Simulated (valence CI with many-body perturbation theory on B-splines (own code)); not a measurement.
Values are calculated unless marked as measured or tabulated.
# Rg⁹⁶⁺: input, log and results

Method: relativistic CI+MBPT: five valence electrons over a frozen Dirac-Fock core [Ne], a basis of 11 s, 11 p, 10 d, 8 f, 5 g, 2 h functions for each j, with the one-electron correlation potential Σ1 (screened to all orders), the two-electron term Σ2, the three-electron term Σ3, Breit, model QED; selected single and double excitations, second order for the rest, scaled by the run's own slope (own B-spline code, finite nucleus).

Command, and the settings that its task file holds:

```sh
python run_cv.py task.json out
```

```
atom Rg  Z=111  mass_number=282  rms_radius_fm=6.0522
core [Ne]
valence 3s2 3p3
avg = 1
basis = M
breit = 1
cap = 32000
capref = 2000
cscale = 1
de = 0.0
dress = 0
eps = 2e-08
extrap = 1
h = 0.27
hh = 1
l2 = 3
lcore = 6
maxit = 60
n2 = 5
natural = 1
nlev = 150
nno = [5, 5, 5, 4, 2, 1]
nroot = 36
nsp = [6, 6, 5, 4, 3, 1]
pt2 = 1
qed = 1
rpa = 1
s1 = 1
s2 = 1
s3 = 1
screen = 1
tol = 2e-05
whole = 1
```

Question: Roughly how long does this run take on one core of Arm Neoverse V2, and how much memory?

Answer: 2.6 min on 1 thread of Arm Neoverse V2, with other jobs on the host, peak memory 1.1 GiB.

Log. The first blocks belong to the next ion, which gives the ionisation energy. Fields: 2J, parity (1 odd), roots, reference size, generating configurations, candidates as configurations/state functions, variational space P, stored matrix elements, Davidson steps; e2 is the range of second-order energies in hartree. The first line gives the box (bohr), its intervals, the orbitals and the steps of their self-consistent field. Window is the range of levels sought, series limit the energy at which the first omitted orbital would enter, core excitation an estimate of the first excitation out of the core, left out the lowest levels not solved, and shifts from estimates the range by which levels moved from their first estimate, all in cm⁻¹.

```
rmax 1.9 intervals 55 orbitals 83 references ['3s2 3p3', '3s2 3p2 3d', '3s 3p4', '3s2 3p 3d2', '3s 3p3 3d'] scf 3 t 0.9
2J=0 par=0 roots 2 ref 27 generators 6 cand 14041/21830 P 2322/3200 nnz 1.4e+06 it 5
2J=0 par=0 roots 2 ref 27 generators 7 cand 14554/24879 P 3967/5852 nnz 3.4e+06 it 5
   second order: generators 8 cand 12909/22227 e2 -0.00004 -0.00000
reference levels 1214, estimated 511, window 55866989 1/cm; series limit 106142218, core excitation 145378923
2J=3 par=1 roots 34 ref 138 generators 21 cand 53188/507469 P 1685/7144 nnz 5.5e+06 it 7
2J=3 par=1 roots 34 ref 138 generators 28 cand 54256/516030 P 5893/32000 nnz 5.9e+07 it 9
   second order: generators 43 cand 95614/987852 e2 -0.02110 -0.00581
2J=3 par=0 roots 27 ref 152 generators 19 cand 51757/477841 P 1526/6482 nnz 4.7e+06 it 8
2J=3 par=0 roots 27 ref 152 generators 26 cand 54464/516585 P 5995/31996 nnz 5.9e+07 it 8
   second order: generators 45 cand 87972/1014134 e2 -0.02077 -0.00495
2J=5 par=0 roots 23 ref 157 generators 16 cand 46926/569906 P 1382/6389 nnz 5e+06 it 5
2J=5 par=0 roots 23 ref 157 generators 21 cand 49662/620248 P 5374/31999 nnz 6.4e+07 it 9
   second order: generators 34 cand 59352/739069 e2 -0.01954 -0.00755
2J=5 par=1 roots 28 ref 139 generators 17 cand 48346/608052 P 1412/6825 nnz 5.8e+06 it 9
2J=5 par=1 roots 28 ref 139 generators 23 cand 51030/623638 P 5036/31997 nnz 6.6e+07 it 9
   second order: generators 34 cand 68796/1042652 e2 -0.02066 -0.00953
2J=1 par=1 roots 21 ref 84 generators 18 cand 47324/276477 P 2206/6399 nnz 3.7e+06 it 7
2J=1 par=1 roots 21 ref 84 generators 27 cand 48993/280906 P 8361/31996 nnz 5e+07 it 7
   second order: generators 40 cand 78454/494129 e2 -0.00954 -0.00394
2J=1 par=0 roots 18 ref 96 generators 17 cand 47507/276727 P 2215/6400 nnz 3.6e+06 it 6
2J=1 par=0 roots 18 ref 96 generators 24 cand 47522/275151 P 8592/31997 nnz 5e+07 it 10
   second order: generators 39 cand 66382/373036 e2 -0.01130 -0.00337
2J=7 par=0 roots 16 ref 116 generators 13 cand 46583/626203 P 1393/6398 nnz 4.9e+06 it 5
2J=7 par=0 roots 16 ref 116 generators 17 cand 45796/622790 P 5101/32000 nnz 6.5e+07 it 7
   second order: generators 27 cand 51131/701132 e2 -0.01659 -0.00874
2J=7 par=1 roots 20 ref 108 generators 14 cand 46393/625824 P 1366/6400 nnz 5.1e+06 it 7
2J=7 par=1 roots 20 ref 108 generators 18 cand 48809/641170 P 5100/31961 nnz 6.8e+07 it 9
   second order: generators 31 cand 64791/901477 e2 -0.01631 -0.00804
2J=9 par=0 roots 8 ref 74 generators 10 cand 42737/545253 P 1667/6393 nnz 4.4e+06 it 5
...
2J=11 par=1 roots 3 ref 30 generators 7 cand 34722/415732 P 5128/31992 nnz 8.9e+07 it 5
   second order: generators 13 cand 43614/523273 e2 -0.00364 -0.00230
2J=11 par=0 roots 2 ref 33 generators 3 cand 23577/341282 P 1234/6374 nnz 4.8e+06 it 5
2J=11 par=0 roots 2 ref 33 generators 4 cand 27266/378430 P 3591/31989 nnz 9e+07 it 6
   second order: generators 6 cand 31381/399400 e2 -0.00356 -0.00261
2J=13 par=0 roots 1 ref 13 generators 2 cand 17287/217948 P 1997/6400 nnz 4.5e+06 it 4
2J=13 par=0 roots 1 ref 13 generators 3 cand 20068/242811 P 4752/31995 nnz 9.5e+07 it 5
   second order: generators 4 cand 21043/246125 e2 -0.00120 -0.00120
left out: unestimated 70887577, estimated 58823904, shifts from estimates -113 to 195
operators 0.8
```

The Davidson iterations converged.

No measured spectrum was set against this ion. As an estimate, large intervals hold to a few tenths of a per cent, small ones and those within an open d or f shell to about a per cent. Among the levels kept, up to 3900 cm⁻¹ of a level comes from second order outside the variational space, and about a tenth of that is noise between levels of different J, which matters for small intervals. The start configuration was taken from a lighter ion of the sequence.

```yaml
Valence_energy: -3426.851 hartree
Ionisation_energy: 15790 eV
Reference_configurations_for_the_orbitals: 3s2 3p3, 3s2 3p2 3d, 3s 3p4, 3s2 3p 3d2, 3s 3p3 3d
Radial_orbitals: 83
Box_radius: 1.943 bohr
Largest_variational_space: 32000
Lowest_levels: (3s^2 3p1/2^2 3p3/2) J=3/2 0.0, (3s^2 3p1/2^2 3d3/2) J=3/2 391.3, (3s^2 3p1/2^2 3d5/2) J=5/2 937.3, (3s^2 3p1/2 3p3/2^2) J=3/2 2809.4, (3s^2 3p1/2 3p3/2^2) J=5/2 2825.4, (3s^2 3p1/2 3p3/2^2) J=1/2 2853.1, (3s 3p1/2^2 3p3/2^2) J=5/2 3146.5, (3s^2 3p1/2 3p3/2 3d3/2) J=3/2 [a] 3179.2, (3s^2 3p1/2 3p3/2 3d3/2) J=5/2 [a] 3191.0, (3s^2 3p1/2 3p3/2 3d3/2) J=1/2 [a] 3192.8, (3s^2 3p1/2 3p3/2 3d3/2) J=1/2 [b] 3201.9, (3s^2 3p1/2 3p3/2 3d3/2) J=3/2 [b] 3203.6, (3s^2 3p1/2 3p3/2 3d3/2) J=7/2 3208.6, (3s^2 3p1/2 3p3/2 3d3/2) J=5/2 [b] 3269.1 eV
```

Levels are named by their leading jj configuration (3d3/2^4 stands for four electrons in 3d with j = 3/2), which in mixed levels can hold well under half, so a name can repeat and another be missing. Letters in brackets count levels of one name in rising energy.
